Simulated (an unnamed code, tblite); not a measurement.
Forces on Cd(OMe)2 (C₂H₆CdO₂) at its B3LYP-D4/def2-SVP geometry. Charge 0, multiplicity 1.

In the def2 sets Cd takes a core potential; there is no spin–orbit coupling. The xTB rows come from tblite. B3LYP takes the VWN-RPA correlation.

GFN1-xTB (tblite), largest force 0.29 eV/Å:

```xyz
11
positions Å, forces eV/Å
Cd    0.003   -0.001    0.004    0.002    0.000    0.001
O    -1.350   -1.064    0.975    0.008   -0.262   -0.118
C    -1.614   -2.412    0.704   -0.023   -0.229   -0.065
H    -1.968   -2.603   -0.332    0.066    0.146    0.170
H    -2.421   -2.756    1.380    0.102    0.156   -0.039
H    -0.748   -3.085    0.879   -0.100    0.210    0.004
O     1.357    1.061   -0.967   -0.013    0.262    0.113
C     1.614    2.413   -0.705    0.023    0.229    0.066
H     0.740    3.078   -0.874    0.101   -0.210   -0.005
H     2.411    2.759   -1.391   -0.100   -0.157    0.042
H     1.976    2.610    0.326   -0.067   -0.146   -0.168
```

GFN2-xTB (tblite), largest force 0.59 eV/Å:

```
Cd 0.001 0.000 0.001
O -0.162 -0.200 0.081
C -0.006 -0.548 -0.209
H 0.075 0.209 0.216
H 0.219 0.318 -0.093
H -0.120 0.287 0.023
O 0.158 0.200 -0.086
C 0.005 0.549 0.209
H 0.121 -0.285 -0.024
H -0.215 -0.320 0.097
H -0.077 -0.211 -0.216
```

B3LYP-D4/def2-TZVP (unnamed code), largest force 0.73 eV/Å:

```
Cd 0.002 0.001 0.000
O 0.011 0.150 0.047
C -0.149 -0.702 -0.127
H 0.125 0.131 0.308
H 0.245 0.170 -0.177
H -0.229 0.271 -0.045
O -0.012 -0.152 -0.047
C 0.145 0.704 0.125
H 0.232 -0.269 0.042
H -0.241 -0.172 0.181
H -0.128 -0.133 -0.306
```

Wall times with 11 atoms in the input: B3LYP-D4/def2-TZVP single point in the unnamed code, 3.2 s on 4 threads, on Arm Neoverse V1. The times give a sense of scale. The hosts were shared with other jobs. The unnamed code was a development build.
